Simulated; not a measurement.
`[NH2][Al]([NH2])[F]` + `C[SiH](O)O[SiH3]` → `[NH2][Al]([OH])[F]` + `C[SiH](N)O[SiH3]`  (redistribution)

Isolated molecules relaxed with PBE0-D4/def2-TZVP; ΔE leaves out vibrations. CCSD(T)/CBS adds triple-zeta CCSD(T) − MP2 to the extrapolated MP2 energy (def2 sets, frozen cores). This one scheme is used for every species. Functionals use def2-TZVPP. B3LYP here is the variant with VWN-RPA as its local correlation; programs differ in this. Each species was taken in one conformer, which may not be the lowest.

`[NH2][Al]([NH2])[F]`:

```xyz
8

N    -0.329   -0.657   -1.395
Al    0.307    0.422   -0.161
N     0.012    0.221    1.561
F     1.236    1.698   -0.646
H    -0.161   -0.543   -2.380
H    -0.904   -1.465   -1.228
H    -0.535   -0.513    1.980
H     0.375    0.837    2.268
```

`C[SiH](O)O[SiH3]`:

Cartesian coordinates in Å:
```
C -1.564 0.175 1.106
Si -0.816 -0.492 -0.447
O -0.386 -2.045 -0.123
O 0.482 0.395 -0.903
Si 1.974 0.897 -0.464
H -2.450 -0.400 1.384
H -1.858 1.219 0.978
H -0.851 0.118 1.933
H -1.746 -0.448 -1.604
H -0.086 -2.589 -0.852
H 2.017 1.212 0.989
H 2.306 2.117 -1.241
H 2.978 -0.159 -0.756
```

`[NH2][Al]([OH])[F]`:

Cartesian coordinates in Å:
```
N 1.054 0.311 -0.528
Al -0.209 -0.131 0.608
O -1.814 -0.436 0.195
F 0.191 -0.262 2.197
H 2.008 0.489 -0.261
H 0.938 0.422 -1.521
H -2.169 -0.392 -0.689
```

`C[SiH](N)O[SiH3]`:

Cartesian coordinates in Å:
```
C -0.868 -0.267 -1.983
Si 0.231 -0.591 -0.526
N 1.644 0.365 -0.636
O -0.674 -0.302 0.823
Si -0.495 0.333 2.315
H -0.379 -0.558 -2.915
H -1.803 -0.824 -1.891
H -1.122 0.796 -2.047
H 0.693 -2.000 -0.443
H 2.492 0.121 -0.154
H 1.625 1.337 -0.895
H 0.712 -0.217 2.992
H -0.359 1.813 2.247
H -1.698 -0.006 3.115
```

```json
{"level": "PBE0-D4", "ΔE (kcal/mol)": "0.5", "difference from CCSD(T)/CBS": "-0.2"}
{"level": "B3LYP-D4", "ΔE (kcal/mol)": "0.7", "difference from CCSD(T)/CBS": "0.0"}
{"level": "PBE", "ΔE (kcal/mol)": "0.5", "difference from CCSD(T)/CBS": "-0.2"}
{"level": "r2SCAN", "ΔE (kcal/mol)": "0.8", "difference from CCSD(T)/CBS": "0.1"}
{"level": "PBE0", "ΔE (kcal/mol)": "0.7", "difference from CCSD(T)/CBS": "0.0"}
{"level": "SCS-MP2/def2-TZVPP", "ΔE (kcal/mol)": "0.6", "difference from CCSD(T)/CBS": "-0.1"}
{"level": "CCSD(T)/def2-TZVPP", "ΔE (kcal/mol)": "0.7", "difference from CCSD(T)/CBS": "0.0"}
{"level": "MP2/def2-QZVPP", "ΔE (kcal/mol)": "0.4", "difference from CCSD(T)/CBS": "-0.3"}
{"level": "SCS-MP2/def2-QZVPP", "ΔE (kcal/mol)": "0.6", "difference from CCSD(T)/CBS": "-0.1"}
{"level": "HF/CBS(def2)", "ΔE (kcal/mol)": "1.8", "difference from CCSD(T)/CBS": "1.1"}
{"level": "CCSD(T)/CBS", "ΔE (kcal/mol)": "0.7", "difference from CCSD(T)/CBS": "0"}
```

Largest T1 diagnostic among the species: 0.012.

In def2-TZVPP, CCSD(T) changes the Hartree–Fock value by −1.1 kcal/mol (the triples alone add −0.2 kcal/mol) and MP2 changes it by −1.4 kcal/mol.

CCSD(T)/CBS has its own doubt, a few kJ/mol and more with outer-core shells, so smaller differences from it don't rank the levels.

Wall times of runs on species here (7 to 14 atoms): PBE0-D4/def2-TZVPP single point (4 runs), 1.6 to 4.1 s each on 2 threads, plus one NVIDIA H100 GPU for 2 of the runs; B3LYP-D4/def2-TZVPP single point (4 runs), 2.1 to 6 s each on 2 threads, plus one NVIDIA H100 GPU for 2 of the runs; MP2/def2-QZVPP single point (3 runs), 3.5 to 9 s each on 2 threads, plus one NVIDIA H100 GPU for 2 of the runs; CCSD(T)/def2-QZVPP single point, 22 s on one NVIDIA H100 GPU, with 2 threads; PBE0-D4/def2-TZVP relaxation (4 runs), 15 s to 1.7 min each on 2 threads, plus one NVIDIA H100 GPU for 2 of the runs; PBE0-D4/def2-TZVP vibrational analysis (2 runs), 2.6 to 2.7 min each on 2 threads. The processor was AMD EPYC 7R13 (where recorded). Some hosts and some GPUs were shared with other jobs. The program was a development build.
